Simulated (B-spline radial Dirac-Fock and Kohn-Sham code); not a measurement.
# The L2 (2p1/2) level from Ir to At

Method: ΔSCF Dirac-Fock with Breit, self-energy and vacuum polarisation, finite nucleus, configuration average. Computed with a radial finite-basis atomic code. Free neutral atoms, energies in eV. Correlation and solid-state effects are left out. Relaxation, Breit and QED are contributions to the binding energy. "Screened" places the removed electron in the lowest shell with room, a model of an edge from the Fermi level; tabulated edges (Elam, Ravel and Sieber 2002) are for the standard state, and for monatomic gases they compare with the unscreened value. A dash: no value, or a hole state left out as unreliable.

| Z | element | binding | relaxation | Breit | QED | screened | tabulated edge |
| --- | --- | --- | --- | --- | --- | --- | --- |
| 77 | Ir | 12835.7 | -61.1 | -49.13 | -0.20 | 12823.6 | 12824 |
| 78 | Pt | 13281.0 | -62.1 | -51.60 | -0.30 | 13270.7 | 13273 |
| 79 | Au | 13740.9 | -62.7 | -54.16 | -0.41 | 13732.6 | 13734 |
| 80 | Hg | 14216.1 | -63.0 | -56.82 | -0.52 | 14211.2 | 14209 |
| 81 | Tl | 14705.2 | -63.4 | -59.59 | -0.65 | 14699.0 | 14698 |
| 82 | Pb | 15206.2 | -63.8 | -62.47 | -0.79 | 15198.8 | 15200 |
| 83 | Bi | 15719.5 | -64.2 | -65.46 | -0.95 | 15711.0 | 15711 |
| 84 | Po | 16245.5 | -64.6 | -68.57 | -1.13 | 16235.7 | 16244 |
| 85 | At | 16784.4 | -65.1 | -71.80 | -1.32 | 16773.3 | 16785 |

Q: With what power of Z do the binding energy and the Breit term grow over this range?

A: Between the end points the binding energy grows as Z^2.71 and the Breit term as Z^3.84.
